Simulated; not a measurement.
Input (wB97X-V/def2-TZVPD):

Input:
```yaml
crystal:
  periodic: [false, false, false]
  atoms:
    - {symbol: Bi, position_ang: [0.00000000, -0.00000000, 0.00000000]}
    - {symbol: F, position_ang: [-1.73297608, -1.14048650, 0.05547693]}
    - {symbol: F, position_ang: [-0.05353946, 1.99693961, 0.56245796]}
    - {symbol: F, position_ang: [1.78651554, -0.85645311, -0.61793489]}
basis:
  gaussian:
    orbitals: def2-TZVPD
hamiltonian:
  xc: {name: wB97X-V}
magnetization: {spin_polarized: true, initial_magnetization: 2}
output: {forces: true}
```

End of the output:

```
WARN dft: RAYON_NUM_THREADS=1 ignored (pool sized by the plan → 1); use --threads N
Functional definition: wB97X-V
integrals: 0.12 GiB planned
1016 factors; their error is unknown
integrals: 0.15 GiB planned
300 factors; integrals over basis functions are off by at most 2.0e-5 eV
mean field: 1.42 GiB planned
mean field evaluation 1: about -13985.3091 eV, gradient 3.7e1 eV
mean field evaluation 2: about -13982.7021 eV, gradient 5.1e1 eV
mean field evaluation 4: about -13989.8221 eV, gradient 5.4e-1 eV
mean field evaluation 8: about -13989.9039 eV, gradient 1.6e-1 eV
mean field evaluation 16: about -13989.9040 eV, gradient 9.2e-5 eV
mean field -13989.90398935 eV, -514.1194889109 hartree, gradient 3.8e-5 eV, S^2 2.023142; 0 other end points of the search recorded, 0 dependent functions left out
the calculation of the forces begins
reference -13989.90398695 eV, -514.1194888230 hartree; 26, 24 occupied and 150, 152 virtual orbitals, 1016 factors
Total energy: -13989.90398695 eV, -514.1194888230 hartree
Atom 0 at     0.000000    -0.000000     0.000000 Å, force    -0.000022    -0.000014     0.000001 eV/Å
Atom 1 at    -1.732976    -1.140486     0.055477 Å, force     0.418489     0.275411    -0.013397 eV/Å
Atom 2 at    -0.053539     1.996940     0.562458 Å, force     0.013072    -0.482431    -0.135911 eV/Å
Atom 3 at     1.786516    -0.856453    -0.617935 Å, force    -0.431540     0.207034     0.149307 eV/Å
Dipole moment:    -0.000003    -0.000002     0.000000 e Å
```
